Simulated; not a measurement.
`C/N=C(\C)BO` + `C[NH][AlH2]` → `CC1=[N+](C)[AlH2-][N]1C` + `BO`  (substitution at a C–B bond)

Isolated molecules relaxed with PBE0-D4/def2-TZVP; ΔE leaves out vibrations. CCSD(T)/CBS adds triple-zeta CCSD(T) − MP2 to the extrapolated MP2 energy (def2 sets, frozen cores). This one scheme is used for every species. Functionals use def2-TZVPP. B3LYP here is the variant with VWN-RPA as its local correlation; programs differ in this. One conformer a species, not always the lowest.

`C/N=C(\C)BO`:

Z-matrix (Å, degrees):
```
C
N 1 1.443
H 1 1.090 2 109.7
H 1 1.098 2 111.7 3 -120.3
H 1 1.098 2 111.7 3 120.3
C 2 1.280 1 118.6 3 -180.0
B 6 1.569 2 114.9 1 -180.0
C 6 1.504 2 124.0 1 0.0
O 7 1.355 6 118.0 2 179.9
H 7 1.198 6 120.9 2 -0.1
H 8 1.089 6 111.2 2 -179.9
H 8 1.095 6 110.9 2 -59.1
H 8 1.095 6 110.9 2 59.2
H 9 0.960 7 113.2 6 -180.0
```

`C[NH][AlH2]`:

Z-matrix (Å, degrees):
```
C
N 1 1.447
H 1 1.097 2 112.3
H 1 1.097 2 112.4 3 121.5
H 1 1.093 2 109.8 3 -119.2
Al 2 1.767 1 128.6 3 119.4
H 2 1.010 1 111.9 3 -60.6
H 6 1.584 2 117.5 1 179.9
H 6 1.584 2 117.5 1 0.1
```

`CC1=[N+](C)[AlH2-][N]1C`:

```xyz
18

C    -1.605   -0.604    0.037
C    -0.205   -0.095   -0.006
N     0.713   -0.346    0.918
C     0.478   -1.151    2.080
Al    1.984    0.744   -0.045
N     0.283    0.687   -0.959
C    -0.475    1.143   -2.087
H    -1.656   -1.568    0.542
H    -2.018   -0.701   -0.966
H    -2.232    0.099    0.592
H     0.253   -2.195    1.830
H     1.377   -1.154    2.697
H    -0.342   -0.768    2.700
H     2.308    2.143    0.649
H     3.153   -0.069   -0.762
H     0.148    1.806   -2.688
H    -1.367    1.709   -1.795
H    -0.796    0.320   -2.739
```

`BO`:

Cartesian coordinates in Å:
```
B -0.013 0.274 0.320
O -0.008 -0.117 -0.970
H -0.086 1.449 0.527
H 0.055 -0.536 1.205
H 0.052 -1.070 -1.082
```

| level | ΔE (kJ/mol) |
| --- | --- |
| r2SCAN | -102.2 |
| B3LYP | -85.0 |
| r2SCANh | -103.8 |
| r2SCAN0 | -106.1 |
| RPA@PBE/def2-TZVPP | -93.8 |
| MP2/def2-TZVPP | -99.2 |
| CCSD(T)/def2-TZVPP | -92.5 |
| MP2/CBS(def2) | -97.8 |

Problem. What does CCSD(T)/CBS give? (Estimate.)

Solution. Computed: -91.1 kJ/mol. The listed levels differ from it by -11.1, 6.1, -12.7, -15.0, -2.7, -8.1, -1.4, -6.7 kJ/mol.

Largest T1 diagnostic among the species: 0.014.

The D4 term adds −10.8 kJ/mol with B3LYP and −6.4 kJ/mol with PBE0; it sums over pairs of atoms, weighted by their polarisabilities, and B3LYP, whose exchange is more repulsive, gets the larger term. From PBE to PBE0 (25 % exact exchange), in def2-TZVPP and without D4, ΔE moves by −8.6 kJ/mol. Leaving LDA and LC-ωPBE aside and taking each functional with its dispersion term where it has one, the values, not all of them listed here, spread over 20.1 kJ/mol, from r2SCAN0-D4 to BLYP-D4. LDA lies −21.0 kJ/mol from PBE without D4.

CCSD(T)/CBS has its own doubt, a few kJ/mol and more with outer-core shells, so smaller differences from it don't rank the levels.

Wall times of runs on species here (5 to 18 atoms): BLYP-D4/def2-TZVPP single point (4 runs), 0.65 to 14 s each on 2 to 4 threads, plus one NVIDIA H100 GPU for one of the runs; PBE0-D4/def2-TZVPP single point (4 runs), 0.65 to 20 s each on 2 to 4 threads, plus one NVIDIA H100 GPU for one of the runs; r2SCAN0-D4/def2-TZVPP single point (4 runs), 1.3 to 11 s each on 2 to 4 threads, plus one NVIDIA H100 GPU for one of the runs; CCSD(T)/def2-TZVPP single point (4 runs), 2.5 s to 11 min each on 2 to 4 threads, plus one NVIDIA H100 GPU for one of the runs; PBE0-D4/def2-TZVP relaxation (4 runs), 3.9 to 50 s each on 2 to 4 threads, plus one NVIDIA H100 GPU for one of the runs; PBE0-D4/def2-TZVP vibrational analysis (3 runs), 13 s to 4 min each on 2 to 4 threads. They ran on AMD EPYC 7R13 or Intel Xeon Platinum 8375C (where recorded). Some hosts and some GPUs were shared, so the times are rough. The program was a development build.
